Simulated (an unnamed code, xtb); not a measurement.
PBE against PBE0 for H11Si5 (SMILES [SiH2][Si]([SiH3])([SiH3])[SiH3]), multiplicity 2. Each level is taken at its own relaxed geometries (xtb for GFN2-xTB; the unnamed code for the rest; where no basis is named, def2-TZVP; DFT functionals carry a dispersion term only where D3 is named).

The structure compared is the lowest at PBE0 among those that both levels reach and that pass the checks made (modes over 15 cm⁻¹, clear bonding, no singlet with degenerate open orbitals and, where defined, T1 under 0.022 for singlets or 0.03 for open shells and <S²> within 0.1 of the pure value). Its geometry at PBE0:

```xyz
16

Si    -1.2283    -0.3294     2.1315
Si    -0.0681    -0.0832     0.1353
Si    -0.0395     2.1749    -0.5005
Si    -1.1308    -1.3591    -1.5155
Si     2.1229    -0.8504     0.4409
H     -0.6033     0.3677     3.2905
H     -2.6710     0.0324     2.0482
H      0.6230     2.9901     0.5527
H      0.7021     2.3545    -1.7794
H     -1.4311     2.6676    -0.6837
H     -0.4355    -1.1864    -2.8196
H     -1.1092    -2.8005    -1.1494
H     -2.5456    -0.9257    -1.6705
H      2.7875    -0.0905     1.5339
H      2.1200    -2.2951     0.7958
H      2.9074    -0.6670    -0.8103
```
Charge 0, spin multiplicity 2.

```csv
quantity,GFN2-xTB,PBE,PBE0,PBE − PBE0
mean Si–H bond (Å),1.465,1.498,1.488,+0.009
mean Si–Si bond (Å),2.335,2.347,2.338,+0.010
highest mode (cm⁻¹),2247,2166,2227,-60
harmonic zero-point energy (kcal/mol),54.26,55.47,57.30,-1.83
```

The ab initio and DFT runs are unrestricted. Only some starts were tried; other isomers or loose complexes may lie lower. Modes are matched by rank, not by symmetry. 

PBE0 is itself an approximate functional, so these are differences between two approximations. Differences are taken before rounding.
Like structures have the same bonds, angles within 12° and torsions within 30°; open shells and d-metal species must also agree within 0.045 Å and 12 % in the top mode, and such a diatomic may not be both longer by over 0.015 Å and stiffer by over 3 % at one level, to screen out the grossest mismatches of electronic state.
GFN2-xTB: This xTB method has no spin polarisation; the multiplicity only sets the occupations.
Bonds are judged by distance (1.2 times the sum of covalent radii, 1.32 for bridging hydrogen, 1.5 where pieces are held stiffly; atoms across a flat four-ring of two O, N, S or halogen bridges, and doubly bridged s-block atoms, are not joined).
